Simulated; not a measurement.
Isolated molecules relaxed with PBE0-D4/def2-TZVP; ΔE leaves out vibrations. CCSD(T)/CBS is the MP2 limit (def2-TZVPP, def2-QZVPP) plus CCSD(T) − MP2 in def2-TZVPP, frozen cores. Functionals use def2-TZVPP. B3LYP here is the variant with VWN-RPA as its local correlation; programs differ in this. def2 core potentials past Kr. For Br, Sn outer-core shells are correlated without core-valence functions, which leaves a few kJ/mol of doubt a bond. Scalar relativity is left out up to krypton. Each species was taken in one conformer, which may not be the lowest.

Consider the redistribution: `ClC[SiH2][SnH3]` + `Cl[SiH2]Br` → `ClC[SiH2]Br` + `Cl[SiH2][SnH3]`.

`ClC[SiH2][SnH3]`:

Cartesian coordinates in Å:
```
Cl 2.474 0.030 -0.360
C 1.105 -0.771 -1.181
Si -0.338 -0.947 0.028
Sn -0.913 1.347 1.014
H 1.459 -1.738 -1.539
H 0.837 -0.159 -2.043
H -1.497 -1.520 -0.715
H 0.055 -1.901 1.099
H 0.154 1.781 2.269
H -0.833 2.534 -0.212
H -2.503 1.343 1.641
```

`Cl[SiH2]Br`:

Z-matrix (Å, degrees):
```
Si
Cl 1 2.041
Br 1 2.206 2 110.4
H 1 1.476 2 108.5 3 -118.6
H 1 1.476 2 108.5 3 118.6
```

`ClC[SiH2]Br`:

Z-matrix (Å, degrees):
```
C
Si 1 1.876
Cl 1 1.780 2 110.8
H 1 1.092 2 110.1 3 119.3
H 1 1.090 2 111.5 3 -120.4
Br 2 2.214 1 109.7 3 65.6
H 2 1.484 1 109.0 3 -176.3
H 2 1.479 1 110.2 3 -54.1
```

`Cl[SiH2][SnH3]`:

Z-matrix (Å, degrees):
```
Si
Sn 1 2.563
Cl 1 2.065 2 109.3
H 1 1.484 2 111.7 3 -118.9
H 1 1.484 2 111.7 3 118.9
H 2 1.708 1 110.2 3 179.5
H 2 1.705 1 110.0 3 -60.6
H 2 1.705 1 110.0 3 59.6
```

```json
{"level": "r2SCAN-D4", "ΔE (kJ/mol)": "4.6", "difference from CCSD(T)/CBS": "-0.6"}
{"level": "PBE0-D4", "ΔE (kJ/mol)": "4.3", "difference from CCSD(T)/CBS": "-0.9"}
{"level": "B3LYP-D4", "ΔE (kJ/mol)": "3.8", "difference from CCSD(T)/CBS": "-1.4"}
{"level": "B2PLYP", "ΔE (kJ/mol)": "3.5", "difference from CCSD(T)/CBS": "-1.7"}
{"level": "PBE0", "ΔE (kJ/mol)": "3.4", "difference from CCSD(T)/CBS": "-1.8"}
{"level": "HF/def2-TZVPP", "ΔE (kJ/mol)": "-0.4", "difference from CCSD(T)/CBS": "-5.6"}
{"level": "MP2/def2-TZVPP", "ΔE (kJ/mol)": "6.0", "difference from CCSD(T)/CBS": "0.8"}
{"level": "SCS-MP2/def2-TZVPP", "ΔE (kJ/mol)": "4.7", "difference from CCSD(T)/CBS": "-0.5"}
{"level": "CCSD/def2-TZVPP", "ΔE (kJ/mol)": "4.1", "difference from CCSD(T)/CBS": "-1.1"}
{"level": "HF/CBS(def2)", "ΔE (kJ/mol)": "-0.5", "difference from CCSD(T)/CBS": "-5.7"}
{"level": "CCSD(T)/CBS", "ΔE (kJ/mol)": "5.2", "difference from CCSD(T)/CBS": "0"}
```

Largest T1 diagnostic among the species: 0.012.

In def2-TZVPP, CCSD(T) changes the Hartree–Fock value by +5.5 kJ/mol (the triples alone add +1.1 kJ/mol) and MP2 changes it by +6.4 kJ/mol.

CCSD(T)/CBS has its own doubt, a few kJ/mol and more with outer-core shells, so smaller differences from it don't rank the levels.

Wall-clock times of runs on species here (5 to 11 atoms): PBE0-D4/def2-TZVPP single point (4 runs), 2.1 to 3.8 s each; r2SCAN-D4/def2-TZVPP single point (4 runs), 3.9 to 7 s each; B3LYP-D4/def2-TZVPP single point (4 runs), 3.4 to 6.5 s each; PBE0-D4/def2-TZVP relaxation (4 runs), 13 to 28 s each; CCSD(T)/def2-TZVPP single point (4 runs), 11 s to 2.9 min each; PBE0-D4/def2-TZVP vibrational analysis (3 runs), 38 s to 4.1 min each. They ran on 2 to 4 threads of Arm Neoverse V1 or Arm Neoverse V2 (where recorded). Some hosts were shared with other jobs. The program was a development build.
